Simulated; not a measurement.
Reaction (ligand exchange at the Si–N bond): `BN(C)[SiH3]` + `[SiH3]S[SiH2]S` → `[SiH3]S[SiH2]S[SiH3]` + `BNC`

Isolated molecules relaxed with PBE0-D4/def2-TZVP; ΔE leaves out vibrations. CBS: MP2 limit from def2 TZ/QZ plus the TZ coupled-cluster correction, frozen cores. Functionals use def2-TZVPP. Each species was taken in one conformer, which may not be the lowest.

| species | ωB97X-V energy (Eh) |
| --- | --- |
| `BN(C)[SiH3]` | -412.02335 |
| `[SiH3]S[SiH2]S` | -1378.88803 |
| `[SiH3]S[SiH2]S[SiH3]` | -1669.57279 |
| `BNC` | -121.35209 |

(1) Work out ΔE.

Largest T1 diagnostic among the species: 0.012.

Answers

(1) ΔE = (-1669.57279) + (-121.35209) − (-412.02335) − (-1378.88803) = -0.01350 Eh = -0.37 eV. CCSD(T)/CBS gives -0.36 eV.

In def2-TZVPP, CCSD(T) changes the Hartree–Fock value by −0.07 eV (the triples alone add −0.02 eV) and MP2 changes it by −0.10 eV. The D4 term adds −0.07 eV with B3LYP and −0.04 eV with PBE0; it sums over pairs of atoms, weighted by their polarisabilities, and B3LYP, whose exchange is more repulsive, gets the larger term.

B3LYP here is the variant with VWN-RPA as its local correlation; programs differ in this.

Wall-clock times of runs on species here: PBE0-D4/def2-TZVP vibrational analysis (2 runs), 28 s to 3.8 min each. They ran on 2 to 4 threads of Arm Neoverse V2 (where recorded). Some shared hosts; development build.
